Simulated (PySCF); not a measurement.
Here is a job for PySCF.
```python
from pyscf import gto, scf, mcscf, mrpt
import numpy

mol = gto.M(
    atom='''
S    -0.00000000   -0.00000000   -0.58553682
F     0.00000000    0.00000000    1.04095435
''',
    basis='cc-pvdz',
    spin=1,
    verbose=4,
)

mf = scf.ROHF(mol)
mf.kernel()
mc = mcscf.CASCI(mf, 5, 5)
mc.fix_spin_(ss=0.75)
mc.kernel()
occ = numpy.linalg.eigvalsh(mc.fcisolver.make_rdm1(mc.ci, mc.ncas, mc.nelecas))[::-1]
ss = mc.fcisolver.spin_square(mc.ci, mc.ncas, mc.nelecas)[0]
print('natural occupations', occ.round(4), ' <S^2>', round(ss, 4))
e2 = mrpt.NEVPT(mc).kernel()
print('E(NEVPT2) = %.10f' % (mc.e_tot + e2))
```

What is the computed natural occupations of the active orbitals (CASCI(5,5)+NEVPT2/cc-pVDZ (PySCF))?

1.99, 1.98, 1.00, 0.02, 0.00

Give the nuclear repulsion energy, which follows from the nuclear charges and positions alone, whatever the method and basis.

46.8503 Eh

The natural occupations belong to the state on which the SCF converged, which isn't shown to be the lowest.
